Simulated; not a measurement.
The gradient vanishes at this geometry of TiF4 (point group Td).

```xyz
5

Ti     0.0000     0.0000     0.0000
F      0.0000     0.0000     1.7397
F      1.6402     0.0000    -0.5799
F     -0.8201     1.4205    -0.5799
F     -0.8201    -1.4205    -0.5799
```
Charge 0, spin multiplicity 1.

Task: Is this stationary point a minimum or a saddle point for PBE0/def2-TZVP, restricted? Give the evidence from the Hessian.

Result: Minimum. Modes (cm⁻¹): 192, 192, 221, 221, 221, 729 (the lowest ones).
